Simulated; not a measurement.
Calculated with an electronic-structure code (gas phase, PBE0-D4/def2-TZVP geometries, no zero-point term in ΔE). CCSD(T)/CBS is the MP2 limit (def2-TZVPP, def2-QZVPP) plus CCSD(T) − MP2 in def2-TZVPP, frozen cores. For Ga, Se outer-core shells are correlated without core-valence functions, which leaves a few kJ/mol of doubt a bond. Scalar relativity is left out up to krypton. One conformer a species, not always the lowest.

Reaction (redistribution): `C#C[Se]BF` + `[F][GaH][F]` → `FB[SeH]` + `C#[C][Ga]([F])[F]`

```tsv
species	CCSD(T)/CBS(def2) energy (Eh)
`C#C[Se]BF`	-2602.59174
`[F][GaH][F]`	-2124.20216
`FB[SeH]`	-2526.56401
`C#[C][Ga]([F])[F]`	-2200.25765
```

(1) Work out ΔE.

Largest T1 diagnostic among the species: 0.015.

Results:

(1) ΔE = (-2526.56401) + (-2200.25765) − (-2602.59174) − (-2124.20216) = -0.02776 Eh = -0.76 eV.

Leaving LDA and LC-ωPBE aside and taking each functional with its dispersion term where it has one, the values, not all of them listed here, spread over 0.16 eV, from BHLYP-D4 to revPBE-D4. LDA lies +0.05 eV from PBE without D4. From PBE to PBE0 (25 % exact exchange), in def2-TZVPP and without D4, ΔE moves by −0.07 eV. At CCSD(T), def2-SVP lies −0.06 eV from the extrapolated value and def2-TZVPP −0.01 eV.

Wall-clock times of runs on species here (4 to 7 atoms): revPBE-D4/def2-TZVPP single point (4 runs), 0.55 to 2.6 s each; PBE0-D4/def2-TZVP vibrational analysis (4 runs), 9 s to 2.8 min each. They ran on 2 to 4 threads of Arm Neoverse V2 or Intel Xeon Platinum 8259CL (where recorded). Some hosts were shared, so the times are rough. The program was a development build.
